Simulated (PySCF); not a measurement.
**Structure from NMR data**

Molecular formula: C4H9NO2Si. Simulated spectra:

1H NMR (400 MHz, computed): δ 10.43 (s, 1H), 5.58 (s, 2H), 4.84 (s, 3H), 2.13 (s, 3H).

13C{1H} NMR (computed): δ 202.9 (CH), 171.4 (C), 85.0 (CH2), 23.2 (CH3).

One conformer, non-relativistic Hamiltonian, rapidly exchanging positions averaged, in vacuum. NMR shieldings at PBE0/pcSseg-1/GIAO; GFN2-xTB structure; PySCF.

Scale: TMS for 1H, 13C (reference shieldings calculated alike).

**Question.** Which candidate is it?
A. CO[SiH2]/N=C(/C)C=O
B. COCCO[SiH2]C#N
C. C=C(O[SiH3])C(=O)NC
D. C/C(C=O)=N/CO[SiH3]
E. C=N[SiH]1OCCCO1

**Answer.** D. 

Rings plus π bonds: 2 (no ring in the answer). 4 carbon signals for 4 carbons: no two carbons are equivalent. Carbon types of the structure: 1 × C, 1 × CH, 1 × CH2, 1 × CH3, leaving 3 H on heteroatoms. δC 202.9: aldehyde carbonyl carbon; the double bond to the heteroatom, with no lone-pair donor beside it, deshields it most. δC 171.4: C=N carbon. δC 85.0: sp3 CH2 bonded to N and O; 2 electronegative neighbours deshield it. δH 10.43: hydrogen on an aldehyde carbonyl carbon; deshielded by the polar, anisotropic C=O bond. δH 5.58: hydrogen on an sp3 CH2 bonded to N and O; its carbon carries N and O, hence the downfield position.

The others: C=N[SiH]1OCCCO1 would give 3 carbon signals, not 4; COCCO[SiH2]C#N has carbons computed at 126.4, 76.4, 65.8, 59.0, with a different DEPT pattern; C=C(O[SiH3])C(=O)NC has carbons computed at 162.4, 158.5, 101.0, 26.2, with a different DEPT pattern; CO[SiH2]/N=C(/C)C=O has carbons computed at 187.1, 173.6, 52.1, 29.5, with a different DEPT pattern.

Shifts are as computed. Against solution values, carbons near 30 ppm lie about +3 ppm off and those near 130 ppm about +5 ppm. Of 1309 compounds with measured shifts, 239 miss one by over three times the rms of a fit or turn the order of signals round; such compounds aren't used in these exercises. Multiplicities follow the n + 1 count of equivalent neighbours, as no J values were calculated; m marks all less simple cases, F and P coupling included.

Time and hardware: 5 timed runs behind this (PBE0/pcSseg-1 NMR shielding; inputs of 17 atoms) took 27 to 73 s of wall time each (median 43 s), on one thread of Arm Neoverse N1 or Arm Neoverse V1 (where recorded). Some hosts were shared with other jobs.
